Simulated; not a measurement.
A nudged elastic band was laid between two geometries of BCl2H5OSi (10 atoms, charge 0, multiplicity 1).

All numbers below come from RKS PBE0-D4/def2-SVP.

* movable images: 7
* climbing image: yes
* spring: 5.0 eV/Å²
* optimiser: quadratic models (default)
* start path: through a guess of the saddle point
* force threshold: 0.05 eV/Å
* iteration limit: 60
* end points: relaxed

First end point:

```xyz
10
Properties=species:S:1:pos:R:3
B 0.093 -0.099 0.170
H 0.661 0.470 1.069
Cl 1.203 -0.655 -1.186
Cl -1.423 0.744 -0.405
O -0.417 -1.498 0.761
Si -0.527 -2.943 -0.239
H 0.803 -3.583 -0.290
H -1.468 -3.745 0.594
H -1.134 -2.622 -1.549
H -1.145 -1.350 1.383
```

Last end point:

```xyz
10
Properties=species:S:1:pos:R:3
B 0.203 -0.429 -0.712
H -0.668 -0.211 2.245
Cl 1.555 0.683 -0.808
Cl -1.444 0.210 -0.841
O 0.417 -1.734 -0.549
Si -0.646 -3.046 -0.409
H 0.216 -4.241 -0.228
H -1.526 -2.845 0.774
H -1.451 -3.160 -1.656
H -0.012 -0.508 2.490
```

(1) What changes between the two ends?

(2) Give the energies along the band, and the barrier.

(3) What is the geometry of the highest image?

The band took 26 iterations and roughly 18 core-minutes.

Answers

(1) Bonds broken: B1–H2, O5–H10. Bonds formed: H2–H10. BCl2H5OSi becomes BCl2H3OSi + H2.

(2) The forces met the threshold. The highest image is number 5 of 0 to 8, 1.12 eV above the first end and 1.75 eV above the last; the last end lies 0.64 eV below the first. The profile has 2 maxima (images 2, 5) with wells between them (image 3): this band takes more than one step, which may be the mechanism or a detour left from its start path. Neighbouring images differ by up to 1.5 eV, so the band resolves the path poorly. A vibrational analysis at the climbing image gives one clearly imaginary mode, 1412i cm⁻¹: a first-order saddle point. The orbitals stay closed-shell, which can raise the energy where a bond breaks towards radicals; this wasn't checked here.

```json
{"image": "0", "path coordinate (Å)": "0.00", "energy (eV)": "0.00", "B1–H2 (Å)": "1.21", "O5–H10 (Å)": "0.97", "H2–H10 (Å)": "2.58"}
{"image": "1", "path coordinate (Å)": "0.97", "energy (eV)": "0.05", "B1–H2 (Å)": "1.21", "O5–H10 (Å)": "0.97", "H2–H10 (Å)": "2.41"}
{"image": "2", "path coordinate (Å)": "1.93", "energy (eV)": "0.07", "B1–H2 (Å)": "1.21", "O5–H10 (Å)": "0.97", "H2–H10 (Å)": "2.30"}
{"image": "3", "path coordinate (Å)": "2.90", "energy (eV)": "0.03", "B1–H2 (Å)": "1.21", "O5–H10 (Å)": "0.97", "H2–H10 (Å)": "2.45"}
{"image": "4", "path coordinate (Å)": "3.87", "energy (eV)": "0.08", "B1–H2 (Å)": "1.21", "O5–H10 (Å)": "0.97", "H2–H10 (Å)": "2.16"}
{"image": "5", "path coordinate (Å)": "4.84", "energy (eV)": "1.12", "B1–H2 (Å)": "1.35", "O5–H10 (Å)": "1.24", "H2–H10 (Å)": "1.05"}
{"image": "6", "path coordinate (Å)": "5.84", "energy (eV)": "-0.36", "B1–H2 (Å)": "2.24", "O5–H10 (Å)": "2.16", "H2–H10 (Å)": "0.76"}
{"image": "7", "path coordinate (Å)": "6.84", "energy (eV)": "-0.62", "B1–H2 (Å)": "2.96", "O5–H10 (Å)": "2.90", "H2–H10 (Å)": "0.76"}
{"image": "8", "path coordinate (Å)": "7.84", "energy (eV)": "-0.64", "B1–H2 (Å)": "3.09", "O5–H10 (Å)": "3.30", "H2–H10 (Å)": "0.76"}
```

(3) 
```xyz
10
Properties=species:S:1:pos:R:3:forces:R:3
B -0.043 -0.215 0.081 0.00 0.00 0.00
H 0.117 0.070 1.396 0.00 0.00 0.00
Cl 1.227 0.639 -0.839 0.00 0.00 0.00
Cl -1.757 0.132 -0.359 0.00 0.00 0.00
O 0.229 -1.695 0.283 0.00 0.00 0.00
Si -0.674 -3.033 -0.278 0.00 0.00 0.00
H 0.136 -4.222 0.095 0.00 0.00 0.00
H -1.999 -3.074 0.397 0.00 0.00 0.00
H -0.812 -2.913 -1.752 0.00 0.00 0.00
H 0.221 -0.971 1.284 0.00 0.00 0.00
```

Time of the run: 9.3 min on 2 threads of Arm Neoverse V1, with other jobs on the host, peak memory 0.26 GiB.
